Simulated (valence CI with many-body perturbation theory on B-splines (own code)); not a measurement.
# Forbidden lines of Ra LXXXII

Computed by configuration interaction combined with many-body perturbation theory (CI+MBPT): five valence electrons over a frozen Dirac-Fock core [He], radial functions for each j: 11 s, 11 p, 10 d, 8 f, 5 g, 2 h, with the one-electron correlation potential Σ1, the two-electron term Σ2, the three-electron term Σ3, Breit, model QED; selected CI, second order for the rest, scaled by the run's own slope (own B-spline code, finite nucleus).

The last digits are not significant, and no measured levels were compared; by estimate large intervals hold to a few tenths of a per cent, small ones and those within an open d or f shell to about a per cent. Among the levels kept, up to 8500 cm⁻¹ of a level comes from second order outside the variational space, and about a tenth of that is noise between levels of different J, which matters for small intervals.

Lines 51 to 100 of 120 in falling wavelength, among levels below 20931 eV, chosen from the decays that carry over 1 % of a level's rate. Wavelengths and rates use the calculated energies. Electric multipoles are in the length gauge, E1 and E2 with the static RPA response of the core. S is in atomic units (e²a₀⁴ for E2 and M2, e²a₀⁶ for E3), for M1 in squared Bohr magnetons. Weak lines are less certain than strong ones. Lines between different terms over intervals too small for the method are left out, as are lines whose strength nearly cancels.

Levels are named by their leading jj configuration (3d3/2^4 stands for four electrons in 3d with j = 3/2), which in mixed levels can hold well under half, so a name can repeat and another be missing. Letters in brackets count levels of one name in rising energy.

| λ vac (Å) | Upper | Lower | Type | A (s⁻¹) | S (a.u.) |
| --- | --- | --- | --- | --- | --- |
| 0.9195 | (2s^2 2p1/2 2p3/2 3p3/2) J=5/2 [a] | (2s^2 2p1/2 2p3/2^2) J=5/2 | E2 | 6.35e+11 | 2.24e-06 |
| 0.9192 | (2s^2 2p3/2^2 3p3/2) J=7/2 | (2s^2 2p3/2^3) J=3/2 | E2 | 1.59e+12 | 7.44e-06 |
| 0.9191 | (2s^2 2p1/2 2p3/2 3p3/2) J=1/2 [a] | (2s^2 2p1/2 2p3/2^2) J=5/2 | E2 | 7.70e+11 | 9.02e-07 |
| 0.9191 | (2s^2 2p3/2^2 3p3/2) J=5/2 | (2s^2 2p3/2^3) J=3/2 | E2 | 1.67e+12 | 5.86e-06 |
| 0.9190 | (2s^2 2p3/2^2 3p3/2) J=1/2 | (2s^2 2p3/2^3) J=3/2 | E2 | 1.53e+12 | 1.79e-06 |
| 0.9188 | (2s^2 2p1/2^2 3p3/2) J=3/2 | (2s^2 2p1/2^2 2p3/2) J=3/2 | E2 | 4.03e+12 | 9.43e-06 |
| 0.9188 | (2s^2 2p1/2 2p3/2 3p3/2) J=3/2 [a] | (2s^2 2p1/2 2p3/2^2) J=5/2 | E2 | 2.09e+12 | 4.88e-06 |
| 0.9184 | (2s^2 2p1/2 2p3/2 3p3/2) J=7/2 | (2s^2 2p1/2 2p3/2^2) J=5/2 | E2 | 2.88e+12 | 1.34e-05 |
| 0.9180 | (2s^2 2p1/2 2p3/2 3p3/2) J=5/2 [a] | (2s^2 2p1/2 2p3/2^2) J=3/2 | E2 | 2.53e+12 | 8.84e-06 |
| 0.9176 | (2s^2 2p1/2 2p3/2 3p3/2) J=1/2 [a] | (2s^2 2p1/2 2p3/2^2) J=3/2 | E2 | 2.53e+12 | 2.94e-06 |
| 0.9173 | (2s^2 2p1/2 2p3/2 3p3/2) J=3/2 [a] | (2s^2 2p1/2 2p3/2^2) J=3/2 | E2 | 9.29e+11 | 2.15e-06 |
| 0.9170 | (2s^2 2p1/2 2p3/2 3p3/2) J=7/2 | (2s^2 2p1/2 2p3/2^2) J=3/2 | E2 | 3.25e+11 | 1.51e-06 |
| 0.9165 | (2s^2 2p1/2 2p3/2 3p3/2) J=3/2 [b] | (2s^2 2p1/2 2p3/2^2) J=5/2 | E2 | 1.52e+11 | 3.52e-07 |
| 0.9147 | (2s^2 2p3/2^2 3p3/2) J=3/2 [a] | (2s^2 2p3/2^3) J=3/2 | E2 | 5.31e+12 | 1.21e-05 |
| 0.9138 | (2s^2 2p1/2 2p3/2 3p3/2) J=1/2 [b] | (2s^2 2p1/2 2p3/2^2) J=5/2 | E2 | 5.43e+12 | 6.18e-06 |
| 0.9123 | (2s^2 2p3/2^2 3p3/2) J=3/2 [b] | (2s^2 2p3/2^3) J=3/2 | E2 | 3.82e+11 | 8.62e-07 |
| 0.9123 | (2s^2 2p1/2 2p3/2 3p3/2) J=1/2 [b] | (2s^2 2p1/2 2p3/2^2) J=3/2 | E2 | 2.69e+12 | 3.04e-06 |
| 0.9110 | (2s 2p1/2^2 2p3/2 3p3/2) J=1/2 [b] | (2s 2p1/2^2 2p3/2^2) J=5/2 | E2 | 1.46e+12 | 1.63e-06 |
| 0.8985 | (2s 2p1/2^2 2p3/2 3d5/2) J=9/2 | (2s 2p1/2^2 2p3/2^2) J=5/2 | M2 | 3.12e+11 | 1.63e-06 |
| 0.8985 | (2s 2p1/2^2 2p3/2 3d5/2) J=9/2 | (2s 2p1/2^2 2p3/2^2) J=5/2 | E3 | 2.02e+10 | 3.03e-07 |
| 0.8960 | (2s^2 2p3/2^2 3d5/2) J=7/2 | (2s^2 2p3/2^3) J=3/2 | M2 | 4.82e+11 | 1.99e-06 |
| 0.8952 | (2s^2 2p1/2 2p3/2 3d5/2) J=9/2 | (2s^2 2p1/2 2p3/2^2) J=5/2 | M2 | 3.12e+11 | 1.60e-06 |
| 0.8952 | (2s^2 2p1/2 2p3/2 3d5/2) J=9/2 | (2s^2 2p1/2 2p3/2^2) J=5/2 | E3 | 2.06e+10 | 3.02e-07 |
| 0.7459 | (2s 2p1/2 2p3/2^2 3p3/2) J=7/2 [a] | (2s 2p1/2^2 2p3/2^2) J=5/2 | E2 | 1.38e+12 | 2.27e-06 |
| 0.7449 | (2s^2 2p3/2^2 3d5/2) J=9/2 | (2s 2p1/2^2 2p3/2^2) J=5/2 | E2 | 2.80e+11 | 5.74e-07 |
| 0.7445 | (2s 2p1/2 2p3/2^2 3p3/2) J=1/2 [b] | (2s 2p1/2^2 2p3/2^2) J=3/2 | E2 | 2.91e+12 | 1.19e-06 |
| 0.7435 | (2s^2 2p1/2 2p3/2 3p3/2) J=5/2 [a] | (2s^2 2p1/2^2 2p3/2) J=3/2 | E2 | 8.95e+11 | 1.09e-06 |
| 0.7435 | (2s^2 2p1/2 2p3/2 3p3/2) J=5/2 [a] | (2s^2 2p1/2^2 2p3/2) J=3/2 | M1 | 1.73e+11 | 1.59e-02 |
| 0.7435 | (2s 2p1/2 2p3/2^2 3p3/2) J=9/2 | (2s 2p1/2^2 2p3/2^2) J=5/2 | E2 | 4.14e+12 | 8.40e-06 |
| 0.7433 | (2s^2 2p1/2 2p3/2 3p3/2) J=1/2 [a] | (2s^2 2p1/2^2 2p3/2) J=3/2 | E2 | 1.93e+12 | 7.81e-07 |
| 0.7431 | (2s^2 2p1/2 2p3/2 3p3/2) J=3/2 [a] | (2s^2 2p1/2^2 2p3/2) J=3/2 | E2 | 3.73e+12 | 3.02e-06 |
| 0.7431 | (2s 2p1/2 2p3/2^2 3p3/2) J=5/2 [e] | (2s 2p1/2^2 2p3/2^2) J=1/2 | E2 | 2.34e+12 | 2.84e-06 |
| 0.7429 | (2s^2 2p1/2 2p3/2 3p3/2) J=7/2 | (2s^2 2p1/2^2 2p3/2) J=3/2 | E2 | 4.12e+12 | 6.67e-06 |
| 0.7416 | (2s^2 2p1/2 2p3/2 3p3/2) J=3/2 [b] | (2s^2 2p1/2^2 2p3/2) J=3/2 | E2 | 3.00e+11 | 2.41e-07 |
| 0.7416 | (2s^2 2p1/2 2p3/2 3p3/2) J=3/2 [b] | (2s^2 2p1/2^2 2p3/2) J=3/2 | M1 | 1.95e+11 | 1.18e-02 |
| 0.7412 | (2s^2 2p1/2 2p3/2 3p3/2) J=5/2 [b] | (2s^2 2p1/2^2 2p3/2) J=3/2 | E2 | 3.21e+12 | 3.85e-06 |
| 0.7409 | (2s^2 2p3/2^2 3p3/2) J=3/2 [a] | (2s^2 2p1/2 2p3/2^2) J=1/2 | E2 | 6.78e+11 | 5.41e-07 |
| 0.7407 | (2s^2 2p3/2^2 3p3/2) J=7/2 | (2s^2 2p1/2 2p3/2^2) J=5/2 | E2 | 1.88e+12 | 3.00e-06 |
| 0.7406 | (2s^2 2p3/2^2 3p3/2) J=5/2 | (2s^2 2p1/2 2p3/2^2) J=5/2 | E2 | 3.26e+12 | 3.89e-06 |
| 0.7406 | (2s^2 2p3/2^2 3p3/2) J=1/2 | (2s^2 2p1/2 2p3/2^2) J=5/2 | E2 | 4.76e+12 | 1.89e-06 |
| 0.7399 | (2s^2 2p1/2 2p3/2 3p3/2) J=1/2 [b] | (2s^2 2p1/2^2 2p3/2) J=3/2 | E2 | 2.05e+12 | 8.12e-07 |
| 0.7397 | (2s^2 2p3/2^2 3p3/2) J=7/2 | (2s^2 2p1/2 2p3/2^2) J=3/2 | E2 | 3.33e+12 | 5.26e-06 |
| 0.7397 | (2s^2 2p3/2^2 3p3/2) J=5/2 | (2s^2 2p1/2 2p3/2^2) J=3/2 | E2 | 1.83e+12 | 2.17e-06 |
| 0.7394 | (2s^2 2p3/2^2 3p3/2) J=3/2 [b] | (2s^2 2p1/2 2p3/2^2) J=1/2 | E2 | 4.44e+12 | 3.50e-06 |
| 0.7378 | (2s^2 2p3/2^2 3p3/2) J=3/2 [a] | (2s^2 2p1/2 2p3/2^2) J=5/2 | E2 | 3.69e+12 | 2.88e-06 |
| 0.7368 | (2s^2 2p3/2^2 3p3/2) J=3/2 [a] | (2s^2 2p1/2 2p3/2^2) J=3/2 | E2 | 6.90e+11 | 5.35e-07 |
| 0.7362 | (2s^2 2p3/2^2 3p3/2) J=3/2 [b] | (2s^2 2p1/2 2p3/2^2) J=5/2 | E2 | 5.68e+11 | 4.39e-07 |
| 0.7276 | (2s^2 2p1/2 2p3/2 3d5/2) J=9/2 | (2s^2 2p1/2^2 2p3/2) J=3/2 | E3 | 5.84e+10 | 2.00e-07 |
| 0.7257 | (2s^2 2p3/2^2 3d5/2) J=9/2 | (2s^2 2p1/2 2p3/2^2) J=5/2 | M2 | 2.84e+11 | 5.10e-07 |
| 0.7255 | (2s^2 2p3/2^2 3d5/2) J=7/2 | (2s^2 2p1/2 2p3/2^2) J=5/2 | M2 | 1.84e+11 | 2.65e-07 |

The calculation behind this took 2.6 min of wall time on one thread of Intel Xeon Platinum 8488C (Sapphire Rapids). The host was shared with other jobs, which can slow a run.
